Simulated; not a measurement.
Reactions of CH$_{6}$F$_{2}$SiSn, SMILES `[CH3][Sn]([F])([F])[SiH3]`.

Isolated molecules relaxed with PBE0-D4/def2-TZVP; ΔE leaves out vibrations. CCSD(T)/CBS is the MP2 limit (def2-TZVPP, def2-QZVPP) plus CCSD(T) − MP2 in def2-TZVPP, frozen cores. This one scheme is used for every species, atoms too. DFT in def2-TZVPP. No spin–orbit coupling; open shells (•) take unrestricted orbitals. Spin–orbit coupling would lower the free atoms: a little for C, F, Si; strongly for Sn. def2 core potentials past Kr. For Br, Sn outer-core shells are correlated without core-valence functions, so the limit isn't a true one: a few kJ/mol of doubt a bond, and 10 to 20 or more in all where bonds break to atoms. Scalar relativity is left out up to krypton. One conformer a species, not always the lowest.

| reaction | ωB97M-V (kJ/mol) | MP2/CBS(def2) (kJ/mol) | B2PLYP (kJ/mol) | HF/CBS(def2) (kJ/mol) | CCSD(T)/CBS(def2) (kJ/mol) |
| --- | --- | --- | --- | --- | --- |
| `[CH3][Sn]([F])([F])[SiH3]` + `COC(F)F` → `CCOC(F)F` + `[F][SnH]([F])[SiH3]` | 28 | 38 | 30 | 20 | 33 |
| `[CH3][Sn]([F])([F])[SiH3]` → `[CH2]` (triplet) + `[F][SnH]([F])[SiH3]` | 479 | 499 | 469 | 323 | 482 |
| `[CH3][Sn]([F])([F])[SiH3]` → `[F][Sn][F]` + `C[SiH3]` | -27 | -23 | -41 | -38 | -17 |
| `[CH3][Sn]([F])([F])[SiH3]` + HCl → `[CH3][Sn]([F])([F])[Cl]` + SiH₄ | -60 | -62 | -61 | -83 | -59 |
| `[CH3][Sn]([F])([F])[SiH3]` → C• + 2 F• + 6 H• + Si• + Sn• | 3611 | 3680 | 3565 | 2663 | 3647 |
| `[CH3][Sn]([F])([F])[SiH3]` + H–F → `[CH3][Sn]([F])([F])[F]` + SiH₄ | -28 | -20 | -32 | -52 | -23 |
| `[CH3][Sn]([F])([F])[SiH3]` → `F[SiH2][CH](F)[SnH3]` | 151 | 180 | 164 | 154 | 169 |
| `[CH3][Sn]([F])([F])[SiH3]` + `N[SiH](N)O` → `CO[SiH](N)N` + `[F][SnH]([F])[SiH3]` | 95 | 114 | 97 | 81 | 105 |
| `[CH3][Sn]([F])([F])[SiH3]` + HBr → `[CH3][Sn]([F])([F])[Br]` + SiH₄ | -73 | -79 | -74 | -95 | -75 |
| `[CH3][Sn]([F])([F])[SiH3]` → `[CH3][Sn][F]` + `F[SiH3]` | -9 | -10 | -24 | -37 | -4 |

Largest T1 diagnostic: 0.017, for `[F][Sn][F]`.

Wall times of runs on species here (2 to 13 atoms): PBE0-D4/def2-TZVPP single point (19 runs), 0.15 to 15 s each on 2 to 4 threads, plus one NVIDIA H100 GPU for one of the runs; PBE0-D4/def2-TZVP vibrational analysis (15 runs), 1.2 s to 3.2 min each on 2 to 4 threads, plus one NVIDIA H100 GPU for one of the runs. They ran on various AMD EPYC, Arm Neoverse and Intel Xeon processors (where recorded). Some hosts and some GPUs were shared, so the times are rough. The program was a development build.
